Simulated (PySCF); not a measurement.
Al(F)2(OH)(NH3) (AlF₂H₄NO), SMILES N.[OH][Al]([F])[F] (of its parts, which are bonded in the computed structure), neutral, multiplicity 1.

Geometry optimised at r2SCAN-D4/def2-SVP. The values are those of a single conformer.

The numbers are results of IEF-PCM-M06-2X/def2-SVP run with PySCF, not measurements.

The values are the electrostatic part of the solvation free energy, E(continuum) − E(gas) at the gas-phase geometry, in a cavity of scaled van der Waals radii (PySCF's table); cavitation and dispersion terms are not included. A continuum can't describe solvent molecules that bind to the metal. In vacuum the orbital gap is 10.90 eV. The dipole moment in vacuum is 4.98 D.

```
solvent           ε  ΔG(elec) (kcal/mol)  dipole (D)    gap (eV)
------------  -----  -------------------  ----------  ----------
water         78.36                -18.5        5.52       11.54
acetone       20.49                -17.6        5.50       11.52
diethylether   4.24           (withheld)  (withheld)  (withheld)
```

### Question
Some entries are withheld; supply them. (Estimate from the structure and the level; the computed values follow.)

### Answer

- diethylether, ΔG(elec) (kcal/mol): -13.2
- diethylether, dipole (D): 5.38
- diethylether, gap (eV): 11.44
